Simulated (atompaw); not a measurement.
**Scattering properties, PAW (atompaw) potential for In (Z = 49)**

atompaw 4.2.0.5 input, output lines left out:

```
In 49
LDA-PW scalarrelativistic loggrid 1500 logderivrange -11 5 401
5 5 4 0 0 0
5 0 1.75
5 1 1.25
0 0 0
c
c
c
v
v
c
c
v
v
c
v
3
1.55 1.45 1.05 1.05
n
n
y
0.8
n
y
0.45
n
custom polynom vanderbiltortho sinc
4 0 ultrasoft
1.40
1.55
1.40
1.40
1.55
1.55
1.55
```

The phase is arctan(r·u′/u) with u = r·R(r), unwrapped; energies in Ry, scanned from -11 to 5 Ry. A pole is an energy at which the radial function vanishes at the test radius. The pseudo phase is shifted by a multiple of π to meet the all-electron one at the reference energy, and phase errors are pseudo minus all-electron; the curves can meet again beyond the range given. Levels narrower than the energy grid can be missing from the lists of poles.

| channel | radius (bohr) | reference energy (Ry) | poles, all-electron | poles, pseudo | unbroken range about the reference energy with phases within 0.05 rad | phase error 1 Ry above the reference energy (rad) |
| --- | --- | --- | --- | --- | --- | --- |
| s | 1.55 | -0.64 | -8.25 | -8.26 | the whole range | -0.001 |
| p | 1.55 | -0.21 | -4.87 | -4.87 | the whole range | -0.000 |
| d | 1.55 | -1.41 | 0.45 | 0.45 | the whole range | -0.000 |
| f | 1.55 | 0.45 | none | 4.90 | below 2.1 | +0.008 |

Phases in the s channel:

```tsv
E (Ry)	all-electron	pseudo
-11.00	1.248	1.247
-10.52	1.195	1.194
-10.04	1.084	1.083
-9.56	0.712	0.710
-9.08	-0.884	-0.884
-8.60	-1.457	-1.457
-8.12	-1.598	-1.598
-7.64	-1.663	-1.663
-7.16	-1.702	-1.702
-6.68	-1.730	-1.730
-6.20	-1.753	-1.753
-5.72	-1.773	-1.774
-5.24	-1.792	-1.792
-4.76	-1.811	-1.811
-4.28	-1.830	-1.830
-3.80	-1.850	-1.851
-3.32	-1.872	-1.873
-2.84	-1.897	-1.897
-2.36	-1.925	-1.925
-1.88	-1.958	-1.958
-1.40	-1.997	-1.997
-0.92	-2.046	-2.046
-0.44	-2.106	-2.106
0.04	-2.184	-2.184
0.52	-2.289	-2.290
1.00	-2.432	-2.435
1.48	-2.631	-2.639
1.96	-2.900	-2.918
2.44	-3.227	-3.258
2.92	-3.555	-3.596
3.40	-3.826	-3.872
3.88	-4.027	-4.073
4.36	-4.171	-4.218
4.84	-4.276	-4.323
```

Cost: the atompaw run behind this needed 7.6 s of wall time on one thread (processor not recorded).
